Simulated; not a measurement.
**Molecular dynamics of GaH$_{3}$O$_{2}$**

input.yaml

```yaml
crystal:
  periodic: [false, false, false]
  atoms:
    - { symbol: Ga, position_ang: [-0.095261, 1.017331, -0.042371] }
    - { symbol: O, position_ang: [0.475389, -0.937999, 0.327268] }
    - { symbol: O, position_ang: [-0.455923, 0.241543, -1.524326] }
    - { symbol: H, position_ang: [0.047107, -0.822457, -0.70186] }
    - { symbol: H, position_ang: [0.085212, 2.048603, 1.080253] }
    - { symbol: H, position_ang: [-0.056425, -1.54692, 0.861135] }
magnetization:
  spin_polarized: true
basis:
  gaussian: { orbitals: def2-SVP }
hamiltonian:
  xc: b3lyp
md:
  timestep: 0.5
  n_steps: 200
  ensemble: nve
  temperature: 100.0
  initial_velocities: maxwell_boltzmann
  seed: 6217
```

Launched with:

```bash
$ dft run input.yaml --threads 2 --pin off --max-ram 3072MiB --backend cpu --events-out ev --progress --plain --runs-dir out
```

It starts at the highest image of a converged band. Of that band: The profile has 2 maxima (images 2, 7) with wells between them (image 3): this band takes more than one step, which may be the mechanism or a detour left from its start path. A vibrational analysis at the climbing image gives one clearly imaginary mode, 785i cm⁻¹: a first-order saddle point.

Output, in part (one step line in 3, the closing report, with atoms numbered from 0):

```
md step     0: t =     0.00 fs  T =   100.0 K  F+E_penalty+E_count = -56511.71790482 eV  E_kin = 0.051704 eV  conserved = -56511.66620083 eV  (28 SCF iters)
md step     3: t =     1.50 fs  T =    91.8 K  F+E_penalty+E_count = -56511.71361515 eV  E_kin = 0.047438 eV  conserved = -56511.66617665 eV  (28 SCF iters)
md step     6: t =     3.00 fs  T =    73.3 K  F+E_penalty+E_count = -56511.70404479 eV  E_kin = 0.037906 eV  conserved = -56511.66613908 eV  (27 SCF iters)
md step     9: t =     4.50 fs  T =    55.7 K  F+E_penalty+E_count = -56511.69489598 eV  E_kin = 0.028793 eV  conserved = -56511.66610276 eV  (29 SCF iters)
md step    12: t =     6.00 fs  T =    49.6 K  F+E_penalty+E_count = -56511.69170749 eV  E_kin = 0.025629 eV  conserved = -56511.66607804 eV  (27 SCF iters)
md step    15: t =     7.50 fs  T =    61.4 K  F+E_penalty+E_count = -56511.69782617 eV  E_kin = 0.031725 eV  conserved = -56511.66610167 eV  (27 SCF iters)
md step    18: t =     9.00 fs  T =    85.8 K  F+E_penalty+E_count = -56511.71050611 eV  E_kin = 0.044365 eV  conserved = -56511.66614072 eV  (26 SCF iters)
md step    21: t =    10.50 fs  T =   112.4 K  F+E_penalty+E_count = -56511.72429186 eV  E_kin = 0.058110 eV  conserved = -56511.66618212 eV  (29 SCF iters)
md step    24: t =    12.00 fs  T =   129.2 K  F+E_penalty+E_count = -56511.73304761 eV  E_kin = 0.066821 eV  conserved = -56511.66622688 eV  (28 SCF iters)
md step    27: t =    13.50 fs  T =   126.3 K  F+E_penalty+E_count = -56511.73150045 eV  E_kin = 0.065306 eV  conserved = -56511.66619405 eV  (29 SCF iters)
md step    30: t =    15.00 fs  T =   112.3 K  F+E_penalty+E_count = -56511.72416046 eV  E_kin = 0.058053 eV  conserved = -56511.66610709 eV  (26 SCF iters)
md step    33: t =    16.50 fs  T =   108.2 K  F+E_penalty+E_count = -56511.72202781 eV  E_kin = 0.055945 eV  conserved = -56511.66608302 eV  (29 SCF iters)
md step    36: t =    18.00 fs  T =   120.7 K  F+E_penalty+E_count = -56511.72851942 eV  E_kin = 0.062388 eV  conserved = -56511.66613186 eV  (29 SCF iters)
md step    39: t =    19.50 fs  T =   139.0 K  F+E_penalty+E_count = -56511.73804251 eV  E_kin = 0.071874 eV  conserved = -56511.66616809 eV  (29 SCF iters)
md step    42: t =    21.00 fs  T =   156.2 K  F+E_penalty+E_count = -56511.74688886 eV  E_kin = 0.080745 eV  conserved = -56511.66614398 eV  (30 SCF iters)
md step    45: t =    22.50 fs  T =   175.4 K  F+E_penalty+E_count = -56511.75691058 eV  E_kin = 0.090711 eV  conserved = -56511.66620006 eV  (27 SCF iters)
md step    48: t =    24.00 fs  T =   183.6 K  F+E_penalty+E_count = -56511.76117347 eV  E_kin = 0.094915 eV  conserved = -56511.66625861 eV  (28 SCF iters)
md step    51: t =    25.50 fs  T =   169.8 K  F+E_penalty+E_count = -56511.75391707 eV  E_kin = 0.087772 eV  conserved = -56511.66614485 eV  (29 SCF iters)
md step    54: t =    27.00 fs  T =   160.1 K  F+E_penalty+E_count = -56511.74883927 eV  E_kin = 0.082779 eV  conserved = -56511.66606057 eV  (26 SCF iters)
md step    57: t =    28.50 fs  T =   174.0 K  F+E_penalty+E_count = -56511.75612322 eV  E_kin = 0.089966 eV  conserved = -56511.66615673 eV  (29 SCF iters)
md step    60: t =    30.00 fs  T =   190.7 K  F+E_penalty+E_count = -56511.76483372 eV  E_kin = 0.098616 eV  conserved = -56511.66621821 eV  (29 SCF iters)
md step    63: t =    31.50 fs  T =   197.5 K  F+E_penalty+E_count = -56511.76822884 eV  E_kin = 0.102093 eV  conserved = -56511.66613569 eV  (29 SCF iters)
md step    66: t =    33.00 fs  T =   207.1 K  F+E_penalty+E_count = -56511.77330194 eV  E_kin = 0.107070 eV  conserved = -56511.66623231 eV  (28 SCF iters)
md step    69: t =    34.50 fs  T =   199.9 K  F+E_penalty+E_count = -56511.76963264 eV  E_kin = 0.103366 eV  conserved = -56511.66626648 eV  (28 SCF iters)
md step    72: t =    36.00 fs  T =   169.2 K  F+E_penalty+E_count = -56511.75359432 eV  E_kin = 0.087491 eV  conserved = -56511.66610324 eV  (29 SCF iters)
md step    75: t =    37.50 fs  T =   150.6 K  F+E_penalty+E_count = -56511.74394761 eV  E_kin = 0.077878 eV  conserved = -56511.66606972 eV  (27 SCF iters)
md step    78: t =    39.00 fs  T =   152.7 K  F+E_penalty+E_count = -56511.74513320 eV  E_kin = 0.078941 eV  conserved = -56511.66619266 eV  (29 SCF iters)
md step    81: t =    40.50 fs  T =   151.0 K  F+E_penalty+E_count = -56511.74422379 eV  E_kin = 0.078073 eV  conserved = -56511.66615099 eV  (28 SCF iters)
md step    84: t =    42.00 fs  T =   153.9 K  F+E_penalty+E_count = -56511.74569385 eV  E_kin = 0.079588 eV  conserved = -56511.66610590 eV  (28 SCF iters)
md step    87: t =    43.50 fs  T =   166.7 K  F+E_penalty+E_count = -56511.75245257 eV  E_kin = 0.086166 eV  conserved = -56511.66628629 eV  (28 SCF iters)
md step    90: t =    45.00 fs  T =   153.8 K  F+E_penalty+E_count = -56511.74571994 eV  E_kin = 0.079501 eV  conserved = -56511.66621881 eV  (28 SCF iters)
md step    93: t =    46.50 fs  T =   128.5 K  F+E_penalty+E_count = -56511.73249263 eV  E_kin = 0.066419 eV  conserved = -56511.66607353 eV  (26 SCF iters)
md step    96: t =    48.00 fs  T =   123.0 K  F+E_penalty+E_count = -56511.72976351 eV  E_kin = 0.063609 eV  conserved = -56511.66615420 eV  (28 SCF iters)
md step    99: t =    49.50 fs  T =   122.3 K  F+E_penalty+E_count = -56511.72945626 eV  E_kin = 0.063257 eV  conserved = -56511.66619911 eV  (28 SCF iters)
md step   102: t =    51.00 fs  T =   119.8 K  F+E_penalty+E_count = -56511.72802436 eV  E_kin = 0.061959 eV  conserved = -56511.66606489 eV  (28 SCF iters)
md step   105: t =    52.50 fs  T =   137.2 K  F+E_penalty+E_count = -56511.73720089 eV  E_kin = 0.070961 eV  conserved = -56511.66623989 eV  (28 SCF iters)
md step   108: t =    54.00 fs  T =   139.8 K  F+E_penalty+E_count = -56511.73858109 eV  E_kin = 0.072293 eV  conserved = -56511.66628774 eV  (31 SCF iters)
md step   111: t =    55.50 fs  T =   116.2 K  F+E_penalty+E_count = -56511.72618796 eV  E_kin = 0.060076 eV  conserved = -56511.66611240 eV  (28 SCF iters)
md step   114: t =    57.00 fs  T =   102.6 K  F+E_penalty+E_count = -56511.71920194 eV  E_kin = 0.053046 eV  conserved = -56511.66615579 eV  (28 SCF iters)
md step   117: t =    58.50 fs  T =    92.0 K  F+E_penalty+E_count = -56511.71379845 eV  E_kin = 0.047567 eV  conserved = -56511.66623148 eV  (28 SCF iters)
md step   120: t =    60.00 fs  T =    73.4 K  F+E_penalty+E_count = -56511.70401966 eV  E_kin = 0.037973 eV  conserved = -56511.66604669 eV  (28 SCF iters)
md step   123: t =    61.50 fs  T =    81.0 K  F+E_penalty+E_count = -56511.70802376 eV  E_kin = 0.041862 eV  conserved = -56511.66616166 eV  (27 SCF iters)
md step   126: t =    63.00 fs  T =    92.4 K  F+E_penalty+E_count = -56511.71402702 eV  E_kin = 0.047749 eV  conserved = -56511.66627805 eV  (28 SCF iters)
md step   129: t =    64.50 fs  T =    81.3 K  F+E_penalty+E_count = -56511.70817292 eV  E_kin = 0.042027 eV  conserved = -56511.66614625 eV  (28 SCF iters)
md step   132: t =    66.00 fs  T =    72.8 K  F+E_penalty+E_count = -56511.70380014 eV  E_kin = 0.037627 eV  conserved = -56511.66617309 eV  (27 SCF iters)
md step   135: t =    67.50 fs  T =    62.5 K  F+E_penalty+E_count = -56511.69855861 eV  E_kin = 0.032305 eV  conserved = -56511.66625362 eV  (28 SCF iters)
md step   138: t =    69.00 fs  T =    39.6 K  F+E_penalty+E_count = -56511.68653586 eV  E_kin = 0.020480 eV  conserved = -56511.66605627 eV  (27 SCF iters)
md step   141: t =    70.50 fs  T =    42.8 K  F+E_penalty+E_count = -56511.68823626 eV  E_kin = 0.022116 eV  conserved = -56511.66612063 eV  (27 SCF iters)
md step   144: t =    72.00 fs  T =    60.3 K  F+E_penalty+E_count = -56511.69745092 eV  E_kin = 0.031190 eV  conserved = -56511.66626067 eV  (27 SCF iters)
md step   147: t =    73.50 fs  T =    61.8 K  F+E_penalty+E_count = -56511.69809602 eV  E_kin = 0.031945 eV  conserved = -56511.66615094 eV  (27 SCF iters)
md step   150: t =    75.00 fs  T =    66.0 K  F+E_penalty+E_count = -56511.70029192 eV  E_kin = 0.034113 eV  conserved = -56511.66617867 eV  (27 SCF iters)
md step   153: t =    76.50 fs  T =    66.2 K  F+E_penalty+E_count = -56511.70050347 eV  E_kin = 0.034211 eV  conserved = -56511.66629208 eV  (28 SCF iters)
md step   156: t =    78.00 fs  T =    42.8 K  F+E_penalty+E_count = -56511.68823770 eV  E_kin = 0.022130 eV  conserved = -56511.66610748 eV  (27 SCF iters)
md step   159: t =    79.50 fs  T =    32.9 K  F+E_penalty+E_count = -56511.68310123 eV  E_kin = 0.017008 eV  conserved = -56511.66609352 eV  (27 SCF iters)
md step   162: t =    81.00 fs  T =    41.9 K  F+E_penalty+E_count = -56511.68786379 eV  E_kin = 0.021644 eV  conserved = -56511.66621982 eV  (28 SCF iters)
md step   165: t =    82.50 fs  T =    44.1 K  F+E_penalty+E_count = -56511.68894325 eV  E_kin = 0.022811 eV  conserved = -56511.66613199 eV  (27 SCF iters)
md step   168: t =    84.00 fs  T =    54.4 K  F+E_penalty+E_count = -56511.69426413 eV  E_kin = 0.028117 eV  conserved = -56511.66614669 eV  (26 SCF iters)
md step   171: t =    85.50 fs  T =    67.2 K  F+E_penalty+E_count = -56511.70104354 eV  E_kin = 0.034738 eV  conserved = -56511.66630556 eV  (28 SCF iters)
md step   174: t =    87.00 fs  T =    52.0 K  F+E_penalty+E_count = -56511.69304385 eV  E_kin = 0.026869 eV  conserved = -56511.66617478 eV  (27 SCF iters)
md step   177: t =    88.50 fs  T =    35.4 K  F+E_penalty+E_count = -56511.68438236 eV  E_kin = 0.018290 eV  conserved = -56511.66609281 eV  (27 SCF iters)
md step   180: t =    90.00 fs  T =    35.9 K  F+E_penalty+E_count = -56511.68475245 eV  E_kin = 0.018545 eV  conserved = -56511.66620767 eV  (28 SCF iters)
md step   183: t =    91.50 fs  T =    33.5 K  F+E_penalty+E_count = -56511.68341176 eV  E_kin = 0.017303 eV  conserved = -56511.66610920 eV  (27 SCF iters)
md step   186: t =    93.00 fs  T =    45.8 K  F+E_penalty+E_count = -56511.68976070 eV  E_kin = 0.023658 eV  conserved = -56511.66610268 eV  (26 SCF iters)
md step   189: t =    94.50 fs  T =    71.0 K  F+E_penalty+E_count = -56511.70301974 eV  E_kin = 0.036721 eV  conserved = -56511.66629889 eV  (28 SCF iters)
md step   192: t =    96.00 fs  T =    69.4 K  F+E_penalty+E_count = -56511.70208319 eV  E_kin = 0.035876 eV  conserved = -56511.66620748 eV  (28 SCF iters)
md step   195: t =    97.50 fs  T =    58.0 K  F+E_penalty+E_count = -56511.69611354 eV  E_kin = 0.030006 eV  conserved = -56511.66610781 eV  (26 SCF iters)
md step   198: t =    99.00 fs  T =    57.4 K  F+E_penalty+E_count = -56511.69588686 eV  E_kin = 0.029658 eV  conserved = -56511.66622929 eV  (27 SCF iters)
md step   200: t =   100.00 fs  T =    51.4 K  F+E_penalty+E_count = -56511.69274550 eV  E_kin = 0.026580 eV  conserved = -56511.66616589 eV  (32 SCF iters)
Total energy: -56511.69296375 eV, -2076.7664114164 hartree
Atom 0 at    -0.112029     1.018711    -0.087621 Å, force     0.201598    -0.037270     0.433068 eV/Å
Atom 1 at     0.597146    -1.147254     0.560836 Å, force     0.144005     0.467332    -0.422893 eV/Å
Atom 2 at    -0.541118     0.504026    -1.603091 Å, force    -0.020067    -0.245617    -0.231110 eV/Å
Atom 3 at     0.438115    -1.311984    -0.399018 Å, force    -0.227174    -0.236021     0.514922 eV/Å
Atom 4 at     0.242824     1.721507     1.222543 Å, force    -0.043249     0.127752     0.059289 eV/Å
Atom 5 at    -0.025545    -1.670566     1.088859 Å, force    -0.055113    -0.076176    -0.353277 eV/Å
Dipole moment:     0.058003    -0.276712     0.795650 e Å
```

The run went to its last step. The conserved energy stayed within 0.03 meV per atom of its start (net change 0.0058 meV per atom), so the integration is sound. A run of 0.1 ps of so small a system gives no equilibrium averages. The orbitals were unrestricted but ended closed-shell.

Between its relaxed ends the band would form O2–H4 and break O3–H4. These pairs go: O2–H4 1.12 → 0.99 Å, O3–H4 1.44 → 2.39 Å. In the last frame they stand as after the step (other bonds may differ from the relaxed reactants and products). Also parted: Ga1–O2 2.07 → 2.37 Å. It ends as GaHO + H2O. Pairs count as bonded within 1.25 times the sum of covalent radii (0.12 Å more for H–H).

Last frame:

```xyz
6
Properties=species:S:1:pos:R:3
Ga -0.112 1.019 -0.088
O 0.597 -1.147 0.561
O -0.541 0.504 -1.603
H 0.438 -1.312 -0.399
H 0.243 1.722 1.222
H -0.025 -1.671 1.089
```

Time of the run: 3.5 min on 2 threads of Intel(R) Xeon(R) 6975P-C (Granite Rapids) (shared host), peak memory 0.21 GiB.
